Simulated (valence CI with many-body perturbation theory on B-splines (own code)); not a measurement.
Results of a calculation; reference values are marked as such.
## Fr XXIV: what the settings do

Method: configuration interaction combined with many-body perturbation theory (CI+MBPT): four valence electrons over a frozen Dirac-Fock core [Kr] 4d10 4f14, a basis of 6 s, 6 p, 5 d, 3 f, 1 g functions for each j, with the one-electron correlation potential Σ1 (screened to all orders), the two-electron term Σ2, the three-electron term Σ3, Breit, model QED; selected single and double excitations, second order for the rest, scaled by the run's own slope (own B-spline code, finite nucleus).

No measured spectrum was set against this ion. As an estimate, levels hold to about 250 cm⁻¹ or 0.2 % of their energy and the worst to 1 %, as in measured heavy ions of charge 2 to 7. The list stops below the first excitations out of the core.

The reference run has the lowest level (5s^2 5p1/2^2) J=0 and an ionisation energy of 674.871 eV. Its largest variational space holds 6049 state functions.

Levels are named by their leading jj configuration (3d3/2^4 stands for four electrons in 3d with j = 3/2), which in mixed levels can hold well under half, so a name can repeat and another be missing.

Changed runs:
A. correlating orbitals by l 3 3 3 2 1 → 4 4 3 0 0
B. factor on the speed of light 1 → 10; QED terms on → off; highest l in the core sums 6 → 4
C. scale of Σ2 1 → 1.2; shift of the energy in Σ1 (hartree) 0 → 8.1
D. closed core [Kr] 4d10 4f14 → [Kr] 4d10 4f14 5s1 (bad on purpose)

Excitation energies of the reference run in cm⁻¹, and shifts in cm⁻¹:

```tsv
Level	Reference	A	B	C
(5s^2 5p1/2 5p3/2) J=1	352239	-335	-351204	+608
(5s^2 5p1/2 5p3/2) J=2	370961	+72		+480
(5s^2 5p3/2^2) J=2	737914	-139		+1025
(5s^2 5p3/2^2) J=0	778738	+302	-704928	+726
(5s 5p1/2^2 5p3/2) J=2	799192	-250		+2949
Ionisation energy (eV)	674.871	-0.098	-49.802	+0.141
```

A blank means that the level has no clear partner in that run.

Run D: It gave no result: the perturbation theory needs a core of closed shells. The program said: "the core must hold closed shells only".

Cost: 4 of the runs behind this needed 57 to 77 s of wall time each, on one thread of Arm Neoverse V1. The hosts were shared with other jobs, which can slow a run.
